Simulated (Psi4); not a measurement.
The Psi4 input:
```
memory 2 GB

molecule {
0 1
O     1.73915393   -0.58524414   -0.78225024
C     0.96037332    0.07466799    0.18844271
C    -0.01980802   -0.88223913    0.90825088
C    -1.41474514   -0.27183552    0.74458264
C    -1.31015349    0.55079538   -0.53728041
C     0.07497193    1.18164521   -0.41816539
H     1.14547663   -0.95187818   -1.44790577
H     1.69691873    0.49179329    0.87942977
H     0.24520898   -1.01893474    1.95478269
H     0.03068111   -1.85961970    0.42436156
H    -1.63432787    0.38944431    1.58398027
H    -2.19395961   -1.03120135    0.69526088
H    -2.10115522    1.29378708   -0.62540013
H    -1.35866469   -0.10444841   -1.40987608
H     0.47724888    1.52105363   -1.37209835
H     0.03551001    2.03375338    0.26048458
}

set {
  basis def2-svpd
  freeze_core true
}

energy('mp2')
print_variables()
```

Problem. What does this run give for the number of basis functions, total energy, nuclear repulsion energy, MP2 correlation energy?

Solution. 
| Item | Result |
|---|---|
| number of basis functions | 203 |
| total energy | -7367.9012 eV |
| nuclear repulsion energy | 256.9183 Eh |
| MP2 correlation energy | -0.9307 Eh |

Problem. Roughly what does it cost on one core?

Solution. very roughly 11 core-seconds.
